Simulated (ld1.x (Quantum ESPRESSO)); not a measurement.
**Pseudopotential generation for helium (He): PAW, BP86, scalar-relativistic.**

| Property | Result |
| --- | --- |
| Element | helium |
| Generator | ld1.x (Quantum ESPRESSO) 7.5 |
| Type | PAW |
| Functional | BP86 |
| Relativity | scalar-relativistic |
| Frozen core | none |
| Valence charge | 2 |
| Reference configuration | 1s2 |
| Partial waves | 1s (bound): rcut 0.65, rcutus 0.70 bohr; 1s channel at 0.35 Ry: rcut 0.65, rcutus 0.70 bohr; 2p channel at 0.5 Ry: rcut 0.50, rcutus 0.55 bohr; 2p channel at 3.25 Ry: rcut 0.50, rcutus 0.55 bohr |
| Local potential | all-electron potential smoothed inside 0.40 bohr (lloc = -2) |
| Core correction | none |
| Augmentation charge | PSQ, inside the norm-conserving radii |

All-electron outer shells of the reference configuration (BP86, scalar-relativistic, ld1.x):

```tsv
shell	level (eV)	outermost node (bohr)	outermost maximum (bohr)
1s	-15.89	–	0.56
```

**Question.** Does the generator finish with these settings?

**Answer.** Yes, a potential is produced and its reference levels are reproduced.

**Question.** Tests: 1s1; 1s1.5. Which has the largest error in its energy relative to the reference configuration, and how large is it?

**Answer.** 1s1, with -0.4 meV (all-electron minus pseudo) on +27.10 eV.

The ghost test of this file was not conclusive.

The run behind this took 0.46 s of wall time on one thread (processor not recorded).
